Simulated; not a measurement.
Reaction (redistribution): `B[Se]CC` + `Cl[SiH2][SnH3]` → `B[Se][SiH2]Cl` + `C[CH2][SnH3]`

Program: an electronic-structure code. Geometries: PBE0-D4/def2-TZVP. ΔE: electronic, gas phase. CCSD(T)/CBS adds triple-zeta CCSD(T) − MP2 to the extrapolated MP2 energy (def2 sets, frozen cores). Functionals use def2-TZVPP. Elements past krypton have def2 core potentials. For Se, Sn outer-core shells are correlated without core-valence functions, which leaves a few kJ/mol of doubt a bond. Scalar relativity is left out up to krypton. Each species was taken in one conformer, which may not be the lowest.

| level | ΔE (kJ/mol) |
| --- | --- |
| PBE0-D4 | -38.2 |
| HF/def2-QZVPP | -47.5 |
| HF/CBS(def2) | -47.5 |
| MP2/CBS(def2) | -52.7 |

What does CCSD(T)/CBS give? (An estimate is asked.)

The calculation gave: -46.1 kJ/mol. The listed levels differ from it by 7.9, -1.4, -1.4, -6.6 kJ/mol.

Largest T1 diagnostic among the species: 0.012.

From PBE to PBE0 (25 % exact exchange), in def2-TZVPP and without D4, ΔE moves by −4.3 kJ/mol.

CCSD(T)/CBS has its own doubt, a few kJ/mol and more with outer-core shells, so smaller differences from it don't rank the levels.

Wall-clock times of runs on species here (8 to 11 atoms): PBE0-D4/def2-TZVPP single point (4 runs), 1.6 to 3.8 s each; PBE0-D4/def2-TZVP vibrational analysis (2 runs), 83 s to 2.3 min each. They ran on 2 to 4 threads of Arm Neoverse V1 or Arm Neoverse V2. The hosts were shared, and the program was a development build.
